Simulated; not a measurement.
Series AsH2X: binding per atom (eV) at several levels, gas phase, relaxed structures. Binding counts from free atoms in the multiplicity of their measured ground term, without zero-point energy. A dash marks a value that wasn't run or was left out as unsound. The structures are stationary points that may keep the symmetry of their start. Correlated methods freeze inner cores and use unrestricted references for open shells.

```csv
species,state,geometry,HF/6-31G,PBE-D4/def2-SVP,PBE-D4/def2-TZVP,r2SCAN-D4/def2-TZVP,PBE0-D4/def2-TZVP,MP2/def2-TZVP
AsH2(SiH3) (SiAsH5),singlet,r2SCAN-D4/def2-TZVP,–,2.67,2.68,2.71,2.67,2.52
AsH2Me (CH5As),singlet,PBE0-D4/def2-TZVP,2.17,3.23,3.23,3.20,3.19,3.04
AsH2(SMe) (CH5AsS),singlet,PBE0-D4/def2-TZVP,1.93,3.21,3.22,3.18,3.17,3.01
AsH2(OMe) (CH5AsO),singlet,B3LYP-D4/def2-TZVP,–,3.38,3.37,3.31,3.29,3.18
AsH2Et (C2H7As),singlet,PBE0-D4/def2-SVP,2.45,3.57,3.55,3.51,3.51,3.37
AsH2(OEt) (C2H7AsO),singlet,r2SCAN-D4/def2-SVP,2.32,3.67,3.65,3.58,3.58,–
AsH2(NMe2) (C2H8AsN),singlet,B3LYP-D4/def2-SVP,2.26,3.59,3.57,3.49,3.50,–
AsH2(iPr) (C3H9As),singlet,r2SCAN-D4/def2-SVP,2.60,3.76,3.74,3.69,3.69,–
AsH2(SiMe3) (C3H11AsSi),singlet,PBE-D4/def2-SVP,–,3.70,3.69,3.67,3.66,3.52
AsH2(tBu) (C4H11As),singlet,PBE-D4/def2-SVP,2.69,3.88,3.85,3.80,3.81,3.67
```

Time and hardware: 122 timed runs behind this (inputs of 7 to 16 atoms) took 0.15 to 40 s of wall time each (median 2.4 s), on 2 to 4 threads of various AMD EPYC, Arm Neoverse and Intel Xeon processors. The hosts were shared, so the times are rough. The program was a development build.
